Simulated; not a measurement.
Task: These are the eigenvalues of the occupied orbitals of an atom or ion with whole-number occupations (eV). Method: Dirac Kohn-Sham, BLYP, spin-unpolarised, spherical densities, finite nucleus; Fermi nuclear charge, rms radius of each element as measured or else 0.836 A^(1/3) + 0.57 fm; computed with a radial shooting solver on a logarithmic mesh with Libxc functionals.

orbital  eigenvalue
1s1/2     -135406.0
2s1/2     -31215.88
2p1/2     -30478.83
2p3/2     -25667.66
3s1/2     -12258.50
3p1/2     -11976.61
3p3/2     -10691.29

Which element is it, and in what charge state? The configuration may be excited. Open shells, if any, fill j = l - 1/2 first.

Result: Z = 96, curium, charge +78: Cm78+ in [Ar]. The list shows which subshells hold electrons but not how many an open one holds; the 1s level, -4976.1 hartree, gives Z - s = 99.8 by -(Z - s)^2/2, which with screening and relativity narrows Z to a few neighbours, and the depths of the outer levels then fix element, charge and occupations together.

The run behind this took 0.07 s on one thread (processor not recorded).
